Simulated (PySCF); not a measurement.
Species: Cu(IH)(OMe), C4H7CuN2O (singlet state).
Geometry (PBE0-D3(BJ)/def2-SVP, Å), atoms numbered from 1 in this order:
```
atom  x, y, z in Å
Cu1   -0.067   -0.257   -1.113
C2    -0.016   -0.375    0.754
N3     1.052   -0.260    1.579
C4     0.717   -0.384    2.909
C5    -0.627   -0.586    2.937
N6    -1.037   -0.575    1.622
H7     1.987   -0.103    1.225
H8     1.442   -0.319    3.715
H9    -1.306   -0.733    3.772
H10   -1.990   -0.698    1.307
O11   -0.127   -0.234   -2.905
C12   -0.036    0.853   -3.727
H13   -0.889    1.572   -3.645
H14   -0.018    0.549   -4.800
H15    0.883    1.475   -3.587
```

Method: TDDFT CAM-B3LYP/def2-SVPD, vertical, gas phase, core orbitals frozen in the response (PySCF).

Ground-to-excited transition dipoles (e·a0, same axes as the geometry; the sign carries no meaning), for the states with f of 0.002 or more among the lowest 7:

```tsv
state	E (eV)	μx	μy	μz
S1	4.038	-0.031	0.099	-0.166
S2	4.149	-0.044	0.375	0.399
S3	4.599	-0.206	0.057	-0.088
S4	4.705	0.190	0.062	-0.196
S5	4.763	-0.195	-0.193	0.244
S6	4.816	-0.396	0.050	-0.159
S7	5.082	-0.067	0.239	-1.085
```

**Question.** Work out the oscillator strengths.

**Answer.** f = (2/3) ΔE |μ|² with ΔE in hartree (27.2114 eV).

```json
{"state": "S1", "|μ|² (au)": "0.038", "|μ| (D)": "0.50", "f": "0.004"}
{"state": "S2", "|μ|² (au)": "0.302", "|μ| (D)": "1.40", "f": "0.031"}
{"state": "S3", "|μ|² (au)": "0.054", "|μ| (D)": "0.59", "f": "0.006"}
{"state": "S4", "|μ|² (au)": "0.078", "|μ| (D)": "0.71", "f": "0.009"}
{"state": "S5", "|μ|² (au)": "0.135", "|μ| (D)": "0.93", "f": "0.016"}
{"state": "S6", "|μ|² (au)": "0.185", "|μ| (D)": "1.09", "f": "0.022"}
{"state": "S7", "|μ|² (au)": "1.240", "|μ| (D)": "2.83", "f": "0.154"}
```

**Question.** What angle do the transition dipoles of S2 and S5 make?

**Answer.** |cos θ| = |μa·μb| / (|μa| |μb|) = 0.17, so θ ≈ 80° (taken between 0 and 90°, since the signs are arbitrary).

**Question.** How is the summed strength of these states shared among x, y and z?

**Answer.** (2/3) Σ ΔE μα² gives 0.033 for x, 0.028 for y and 0.181 for z, 0.241 in all.

**Question.** What peak molar absorption coefficient would the strongest computed level give as a lone Gaussian band 0.3 eV wide at half height?

**Answer.** ε(max) = 2.175×10⁸ f / FWHM, with the width in cm⁻¹. S7: 2.175×10⁸ × 0.1543 / 2420 ≈ 14000 L mol⁻¹ cm⁻¹.

All these states lie below the vertical ionisation energy of 7.14 eV (ΔSCF).

On an Intel Xeon at 2.50 GHz with one thread, shared host, this took 9.1 min (grids of density and orbitals included) and 1.4 GiB of memory at its peak.
